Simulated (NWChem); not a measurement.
Molecule: C2H7N2, doublet; SMILES [NH]CCN

```xyz
11

N     -0.1114     1.9662     0.1141
C      0.4696     0.6679     0.0001
C     -0.4945    -0.5136     0.0799
N      0.2171    -1.7636    -0.0870
H     -1.0129     1.9333    -0.3869
H      1.2680     0.5582     0.7582
H      0.9942     0.6009    -0.9792
H     -1.2278    -0.4173    -0.7408
H     -1.0750    -0.4293     1.0245
H      0.8146    -1.9404     0.7190
H     -0.4338    -2.5440    -0.1322
```
Atoms are numbered in this order, from 1.

Level: PBE0/def2-SVP, spin-unrestricted (NWChem), optimised geometry, unscaled harmonic frequencies. 

| frequency (cm⁻¹) | IR intensity (km/mol) |
|---|---|
| 143 | 6.5 |
| 217 | 72.2 |
| 235 | 29.5 |
| 300 | 24.2 |
| 480 | 8.5 |
| 778 | 12.1 |
| 835 | 135.3 |
| 960 | 5.5 |
| 1016 | 7.7 |
| 1112 | 29.6 |
| 1130 | 7.9 |
| 1139 | 0.6 |
| 1207 | 3.2 |
| 1296 | 10.9 |
| 1324 | 12.1 |
| 1378 | 24.3 |
| 1424 | 6.5 |
| 1433 | 6.3 |
| 1494 | 2.0 |
| 1638 | 27.9 |
| 2963 | 14.7 |
| 2971 | 74.9 |
| 3052 | 7.9 |
| 3076 | 52.2 |
| 3413 | 7.1 |
| 3541 | 0.9 |
| 3626 | 3.0 |

```yaml
zero_point_energy: 60.3 kcal/mol
thermal correction to the enthalpy at 298.15 K (with zero-point energy): 64.3 kcal/mol
heat capacity Cv: 18.2 cal/(mol K)
"entropy at 298.15 K and 1 atm (symmetry number 1, electronic part: spin degeneracy alone)": 73.3 cal/(mol K)
dipole_moment: 2.40 D
```

Rigid rotor and harmonic oscillator.
